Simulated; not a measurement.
Results of a calculation; reference values are marked as such.
Question: Excited configurations of At: one electron is placed in a higher orbital outside [Hg] 6p4. The ground configuration is [Hg] 6p5. Level of theory: Dirac Kohn-Sham, PBE, spin-unpolarised, spherical densities, finite nucleus; open shells are shared between the two j in proportion to 2j + 1; Fermi nuclear charge, rms radius 5.5391 fm (a radial shooting solver on a logarithmic mesh with Libxc functionals). Excitation = E - E(ground); binding = E(ion) - E, where the ion is the core of charge +1; n* = 1/sqrt(2 binding) in atomic units, and the quantum defect is n - n*. Eigenvalue and <r> are those of j = l + 1/2.

outer orbital  excitation (eV)  binding (eV)     n*  quantum defect  eigenvalue (eV)  <r> (bohr)
5f                       9.783         0.917  3.852           1.148           -0.431       17.09
6d                       8.701         1.999  2.609           3.391           -0.622       7.781
6f                      10.061         0.639  4.614           1.386           -0.366       28.74
7s                       6.976         3.724  1.911           5.089           -2.033       5.934
7d                       9.483         1.217  3.343           3.657           -0.649       15.22
7f                      10.236         0.465  5.412           1.588           -0.288       42.93

Estimate the row for 7p.

Answer: excitation (eV) 8.379; binding (eV) 2.322; n* 2.421; quantum defect 4.579; eigenvalue (eV) -1.174; <r> (bohr) 8.699. The Delta-SCF ionisation energy is 10.700 eV (NIST Atomic Spectra Database: 9.318 eV, measured). Self-interaction in the functional shifts the binding energies and quantum defects, so they are the method's values and not measured ones. Spin polarisation and multiplet splitting are left out, so open shells lie too high by an amount that depends on their filling. Sharing an open shell by 2j + 1 raises it above the true ground level by a part of the spin-orbit splitting, which enters the differences from NIST.

Beside tabulated values, note that spin-unpolarised runs miss the spin-polarisation part of the exchange energy of open shells.

Time and hardware: 9 timed runs behind this took 0.13 to 0.27 s of wall time each (median 0.16 s), on one thread (processor not recorded).
